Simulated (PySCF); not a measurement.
# Finite-field polarisability of Hg⁺ (mercury, charge +1)

[Xe] 4f14 5d10 6s1, 2S determinant. All numbers are calculated (PySCF 2.14, scalar relativity by spin-free X2C-1e, in ANO-RCC-VTZP (8s7p5d3f1g, 84 functions)). Frozen: [Xe] 4f14. Energy changes in a uniform field (μhartree):

```tsv
axis	F (au)	HF	MP2	CCSD	CCSD(T)
x	0.0029	-98.681	-72.900	-83.358	-82.142
x	0.0058	-394.654	-291.723	-333.430	-328.576
```

Derive α along x at CCSD(T) from the two fields.

With ΔE = −αF²/2 − γF⁴/24, α = −(16 ΔE(F) − ΔE(2F))/(6F²) = 19.53 bohr³.

And the mean polarisability at each level?

HF 23.47, MP2 17.33, CCSD 19.82, CCSD(T) 19.53 bohr³.

The basis has no added diffuse functions, which lowers α.
